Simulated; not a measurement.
`CO[SiH](F)Cl` + `[OH]`• → `CO[Si](F)Cl`• + H₂O at 700 K and 1 bar (hydrogen abstraction from the Si–H bond).

Gas-phase electronic energies from the program, PBE0-D4/def2-TZVP geometries. CCSD(T)/CBS adds triple-zeta CCSD(T) − MP2 to the extrapolated MP2 energy (def2 sets, frozen cores). This one scheme is used for every species. No spin–orbit coupling; open shells (•) take unrestricted orbitals. Each species was taken in one conformer, which may not be the lowest.

| species | CCSD(T)/CBS energy (Eh) | H − E (kJ/mol) | S (J/(mol·K)) |
| --- | --- | --- | --- |
| `CO[SiH](F)Cl` | -964.44325 | 219.0 | 453.7 |
| `[OH]`• | -75.67771 | 42.8 | 208.9 |
| `CO[Si](F)Cl`• | -963.77917 | 190.2 | 451.9 |
| H₂O | -76.37941 | 80.5 | 218.4 |

H − E and S are ideal-gas, rigid-rotor, harmonic terms from PBE0-D4/def2-TZVP, for one conformer and one mirror image of each species, with the whole ground term of open shells counted as degenerate. 1 Eh = 2625.50 kJ/mol, R = 8.31446 J/(mol·K).

Q: By hand: ΔE, ΔH, ΔS and ΔG.

A: ΔE = (-963.77917) + (-76.37941) − (-964.44325) − (-75.67771) = -0.03762 Eh = -98.8 kJ/mol. Δ(H − E) = 190.2 + 80.5 − 219.0 − 42.8 = 8.9, so ΔH = -89.9 kJ/mol. ΔS = 451.9 + 218.4 − 453.7 − 208.9 = 7.7 J/(mol·K). ΔG = -89.9 − 700 × (7.7)/1000 = -95.3 kJ/mol.

Q: By hand: the equilibrium constant, and the temperature at which ΔG would vanish if ΔH and ΔS stayed fixed.

A: log₁₀ K = −ΔG/(RT ln 10) = 7.1. ΔH and −TΔS have one sign here, so there is no such temperature.

The number of gas molecules stays the same, so ΔS is small and ΔH decides. A doubt of 5 kJ/mol in ΔE shifts log₁₀ K by 0.4 here. Other conformers and mirror images would add mixing entropy, several J/(mol·K) or more a flexible species. These are equilibria of isolated gas molecules and say nothing of rates. Largest T1 diagnostic: 0.013 (customary marks: 0.02 for closed shells, 0.045 for open ones).

ΔS is within the doubt of such terms, so its sign, and with it that verdict, could turn.

Wall-clock times of runs on species here (2 to 9 atoms): PBE0-D4/def2-TZVP relaxation (4 runs), 0.8 to 31 s each; PBE0-D4/def2-TZVP vibrational analysis (4 runs), 0.8 to 66 s each. They ran on 2 to 4 threads of AMD EPYC 7R13 or Intel Xeon 6975P-C (where recorded). Some hosts were shared with other jobs. The program was a development build.
